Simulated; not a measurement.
Results of a calculation; reference values are marked as such.
How relativity changes the ionisation of neutral dubnium ([Rn] 5f14 6d3 7s2) to Db+ ([Rn] 5f14 6d2 7s2). Spin-unpolarised spherical Kohn-Sham, PBE, point nucleus unless stated (finite: rms radius 5.9599 fm), a radial shooting solver on a logarithmic mesh with Libxc functionals. A level marked "c x" has the speed of light scaled by that factor and shares open shells by 2j + 1; other Dirac levels either fill j = l - 1/2 first or share by 2j + 1.

level                               E(Db) (hartree)  E(Db+) (hartree)  IE (eV)   HOMO  <r> HOMO (bohr)
non-rel.                                -35130.5706       -35130.2270    9.348     7s            3.946
scalar-rel.                             -39519.6226       -39519.3796    6.610     6d            2.566
scalar-rel., finite nucleus             -39448.2252       -39447.9812    6.638     6d            2.563
Dirac, 2j+1 shares                      -39792.9931       -39792.7486    6.653  6d5/2            2.690
Dirac, low j first                      -39793.0653       -39792.8073    7.022  6d3/2            2.471
Dirac, 2j+1 shares, finite nucleus      -39719.1874       -39718.9419    6.681  6d5/2            2.686
Dirac, c x 3                            -35502.9016       -35502.5686    9.062  7s1/2            3.871
Dirac, c x 5                            -35262.0055       -35261.6657    9.246  7s1/2            3.919
Dirac, c x 10                           -35163.1647       -35162.8221    9.323  7s1/2            3.939

NIST Atomic Spectra Database: 6.8 eV (theoretical). The relativistic part of the total energy of Db is -4589 hartree (Dirac, 2j+1 shares, finite nucleus), 13 % of the non-relativistic value. Spin polarisation and multiplet splitting of open shells are left out at every level.

Beside tabulated values, note that relativity, absent from the non-relativistic runs, is large for the heavy elements, and spin-unpolarised runs miss the spin-polarisation part of the exchange energy of open shells, and scalar-relativistic runs lack spin-orbit coupling.

Timing: 18 timed runs behind this needed 0.15 to 0.25 s of wall time each (median 0.21 s), on one thread (processor not recorded).
